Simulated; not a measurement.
Po80+, 4 electrons, occupied as [He] 2s2. Method: Dirac Kohn-Sham, AM05, spin-unpolarised, spherical densities, point nucleus; computed with a radial shooting solver on a logarithmic mesh with Libxc functionals.

Unscreened Slater integrals over Kohn-Sham orbitals (cm^-1). Large and small components are both included. Empty in this configuration: 2p1/2.

\begin{tabular}{lr}
integral & value \\ \hline
F0(2s1/2,2s1/2) & 3206400 \\
F0(2s1/2,1s1/2) & 4669600 \\
G0(2s1/2,1s1/2) & 601830 \\
F0(2s1/2,2p1/2) & 3493300 \\
G1(2s1/2,2p1/2) & 1743200 \\
F0(1s1/2,1s1/2) & 1.3548e+07 \\
F0(1s1/2,2p1/2) & 5539000 \\
G1(1s1/2,2p1/2) & 940650 \\
F0(2p1/2,2p1/2) & 3981700 \\
\end{tabular}

Run time: the run behind this needed 0.05 s (wall time) on one thread (processor not recorded).
